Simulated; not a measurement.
Calculated with an electronic-structure code (gas phase, PBE0-D4/def2-TZVP geometries, no zero-point term in ΔE). CBS: MP2 limit from def2 TZ/QZ plus the TZ coupled-cluster correction, frozen cores. This one scheme is used for every species. DFT in def2-TZVPP. B3LYP here is the variant with VWN-RPA as its local correlation; programs differ in this. One conformer a species, not always the lowest.

Reaction (substitution at a C–C bond): `CBCC` + `OB(O)Cl` → `COB(O)Cl` + `CBC`

```csv
level,ΔE (kcal/mol),difference from CCSD(T)/CBS
PBE-D4,10.1,-0.6
r2SCAN-D4,9.9,-0.8
PBE0-D4,10.6,-0.1
B3LYP-D4,9.0,-1.7
ωB97X-V,9.6,-1.1
ωB97M-V,10.2,-0.5
B2PLYP,9.5,-1.2
PBE,10.0,-0.7
r2SCAN,9.9,-0.8
PBE0,10.5,-0.2
B3LYP,8.8,-1.9
HF/def2-TZVPP,8.3,-2.4
MP2/def2-TZVPP,11.3,0.6
SCS-MP2/def2-TZVPP,10.2,-0.5
CCSD/def2-TZVPP,10.3,-0.4
CCSD(T)/def2-TZVPP,10.3,-0.4
HF/def2-QZVPP,8.2,-2.5
MP2/def2-QZVPP,11.5,0.8
SCS-MP2/def2-QZVPP,10.4,-0.3
HF/CBS(def2),8.2,-2.5
MP2/CBS(def2),11.7,1.0
CCSD/CBS(def2),10.7,0.0
CCSD(T)/CBS,10.7,0
```

Largest T1 diagnostic among the species: 0.012.

In def2-TZVPP, CCSD(T) changes the Hartree–Fock value by +2.0 kcal/mol (the triples alone add +0.0 kcal/mol) and MP2 changes it by +3.0 kcal/mol.

CCSD(T)/CBS has its own doubt, a few kJ/mol and more with outer-core shells, so smaller differences from it don't rank the levels.

Wall-clock times of runs on species here (6 to 13 atoms): PBE-D4/def2-TZVPP single point (4 runs), 2.5 to 8.5 s each; PBE0-D4/def2-TZVP vibrational analysis (3 runs), 88 s to 4 min each. They ran on 2 threads of AMD EPYC 7R13 (where recorded). Some hosts were shared with other jobs. The program was a development build.
